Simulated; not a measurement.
Results at the PBE0-D4/def2-TZVP geometry: size of the dipole moment (PBE/def2-TZVPP) 1.49 D; size of the dipole moment (ωB97M-V/def2-TZVPP) 1.59 D; LUMO energy (B3LYP/def2-TZVPP) -0.87 eV.

Task: Which molecule gave them?
A. `F[SiH]1C[Se]1`
B. `C=[C]1[AlH][SiH2]1`
C. `F/C=[C]1\[O][GeH2]1`
D. `S[CH]1[NH][GeH2]1`

Result: A. The others give `S[CH]1[NH][GeH2]1`: 2.14, 2.42, -0.79; `C=[C]1[AlH][SiH2]1`: 1.01, 1.12, -2.29; `F/C=[C]1\[O][GeH2]1`: 3.78, 4.31, -1.60.

B3LYP here is the variant with VWN-RPA as its local correlation; programs differ in this.

Wall times of runs on species here: PBE0-D4/def2-TZVP vibrational analysis (2 runs), 2.2 to 2.5 min each. They ran on 2 threads of Arm Neoverse V1. Shared hosts; development build.
